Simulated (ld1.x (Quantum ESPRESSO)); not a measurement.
# Scattering properties, TM potential for bismuth (Bi)

ld1.x (Quantum ESPRESSO) 7.5 input, shortened:

```
&input
   title='Bi', zed=83., rel=0, dft='PBE', iswitch=3,
   config='[Xe] 4f14 5d10 6s1.75 6p3.25'
 /
 &inputp
   pseudotype=2, tm=.true., lloc=2,
   nlcc=.true., rcore=0.90
 /
4
6S  1  0   1.75   0.00  2.30  2.30  0.0
6P  2  1   3.25   0.00  2.25  2.25  0.0
4F  4  3  14.00   0.00  0.90  0.90  0.0
5D  3  2  10.00   0.00  1.75  1.75  0.0
 &test
   configts(1)='4f14 5d10 6s1.75 6p3.25'
 /
```

The phase is arctan(r·u′/u) with u = r·R(r), unwrapped; energies in Ry, scanned from -15 to 5 Ry. A pole is an energy at which the radial function vanishes at the test radius. The pseudo phase is shifted by a multiple of π to meet the all-electron one at the reference energy, and phase errors are pseudo minus all-electron; the curves can meet again beyond the range given. Levels narrower than the energy grid can be missing from the lists of poles. n/a: not evaluated, since a narrow level or a reset projector energy made the automatic matching unsafe.

Q: For each channel, where are the poles, and over which energies does the pseudopotential scatter like the atom?

A:

| channel | radius (bohr) | reference energy (Ry) | poles, all-electron | poles, pseudo | unbroken range about the reference energy with phases within 0.05 rad | phase error 1 Ry above the reference energy (rad) |
| --- | --- | --- | --- | --- | --- | --- |
| s | 2.49 | -0.85 | 1.25 | -9.34, 1.11 | n/a | n/a |
| p | 2.49 | -0.36 | -6.58, 2.56 | -2.76, 2.47 | -2.6 to 4.5 | -0.001 |
| d | 2.49 | -2.29 | -2.16 | -2.16 | the whole range | -0.000 |
| f | 2.49 | -12.76 | 2.64 | 3.25 | below 0.5 | +0.000 |

A Bessel basis up to 400 Ry misses an occupied level by 0.10 Ry, so cutoffs were not judged. Note: ghost states, extra bound levels that the all-electron valence spectrum of the same l lacks: s at -127.4 eV, p at -37.9 eV (other channels not judged).

Phases in the f channel:

```tsv
E (Ry)	all-electron	pseudo
-15.00	1.470	1.470
-14.52	1.468	1.468
-14.04	1.466	1.466
-13.56	1.465	1.465
-13.08	1.463	1.463
-12.60	1.461	1.461
-12.12	1.459	1.459
-11.64	1.457	1.457
-11.16	1.454	1.454
-10.68	1.452	1.452
-10.20	1.449	1.449
-9.72	1.447	1.447
-9.24	1.444	1.444
-8.76	1.440	1.440
-8.28	1.437	1.437
-7.80	1.433	1.433
-7.32	1.429	1.429
-6.84	1.425	1.425
-6.36	1.420	1.420
-5.88	1.415	1.415
-5.40	1.409	1.409
-4.92	1.402	1.402
-4.44	1.394	1.395
-3.96	1.386	1.386
-3.48	1.375	1.376
-3.00	1.363	1.363
-2.52	1.349	1.349
-2.04	1.331	1.331
-1.56	1.307	1.308
-1.08	1.275	1.277
-0.60	1.229	1.233
-0.12	1.153	1.164
0.36	1.007	1.040
0.84	0.609	0.754
1.32	-0.544	-0.072
1.80	-1.250	-1.002
2.28	-1.479	-1.339
2.76	-1.595	-1.484
3.24	-1.680	-1.570
3.72	-1.765	-1.634
4.20	-1.878	-1.692
4.68	-2.083	-1.756
```

Time and hardware: the run behind this took 2.9 s on one thread (processor not recorded).
